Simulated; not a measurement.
Isolated molecules relaxed with PBE0-D4/def2-TZVP; ΔE leaves out vibrations. CBS: MP2 limit from def2 TZ/QZ plus the TZ coupled-cluster correction, frozen cores. This one scheme is used for every species. One conformer a species, not always the lowest.

`O=C[SiH](O)S` + `C#CCO` → `O=C[SiH](O)O` + `C#CCS`  (formal exchange of groups at the Si–S bond)

```
       species  MP2/def2-QZVPP energy (Eh)
`O=C[SiH](O)S`                  -877.58029
       `C#CCO`                  -191.56308
`O=C[SiH](O)O`                  -555.01745
       `C#CCS`                  -514.15743
```

(1) Work out ΔE.

Largest T1 diagnostic among the species: 0.014.

Results:

(1) ΔE = (-555.01745) + (-514.15743) − (-877.58029) − (-191.56308) = -0.03151 Eh = -82.7 kJ/mol. CCSD(T)/CBS gives -77.5 kJ/mol.

From PBE to PBE0 (25 % exact exchange), in def2-TZVPP and without D4, ΔE moves by −4.9 kJ/mol.

Wall-clock times of runs on species here: PBE0-D4/def2-TZVP vibrational analysis (3 runs), 42 s to 2.6 min each. They ran on 2 to 4 threads of various AMD EPYC and Arm Neoverse processors. Shared hosts; development build.
